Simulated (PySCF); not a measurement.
Isomers of C5H11FO, one GFN2-xTB conformer each. Single-point energies are computed at PBE0/pcSseg-1 (PySCF, gas phase, no added dispersion term), electronic only.

**Question.** Rank them by PBE0/pcSseg-1 energy, lowest first (kJ/mol).
A. `[CH3:1][CH2:2][CH2:3][O:4][C@H:5]([CH3:6])[F:7]` with C1–C2–C3–O4 -172°, C2–C3–O4–C5 -77°, C3–O4–C5–C6 -165°
B. `[CH3:1][O:2][CH2:3][CH2:4][C@@H:5]([CH3:6])[F:7]` with C1–O2–C3–C4 176°, O2–C3–C4–C5 -69°, C3–C4–C5–C6 173°

**Answer.** A (0.0), B (38.1).

GFN2-xTB itself gives, in the same order: 0.0, 29.9. Both levels put the same isomer lowest.

**Question.** Which frontier levels, dipoles and rotational constants go with these structures?

**Answer.** 
| SMILES | HOMO (eV, PBE0/pcSseg-1) | LUMO (eV) | dipole (D) | A, B, C (MHz) |
| --- | --- | --- | --- | --- |
| CCCO[C@H](C)F | -8.16 | 1.54 | 1.62 | 6377, 1286, 1132 |
| COCC[C@@H](C)F | -7.41 | 1.63 | 1.36 | 5401, 1239, 1183 |

Of two timed runs behind this (PBE0/pcSseg-1 NMR shielding; inputs of 18 atoms), the shorter took 22 s of wall time and the longer 49 s, on one thread of Arm Neoverse N1 or Arm Neoverse V1. The hosts were shared with other jobs.
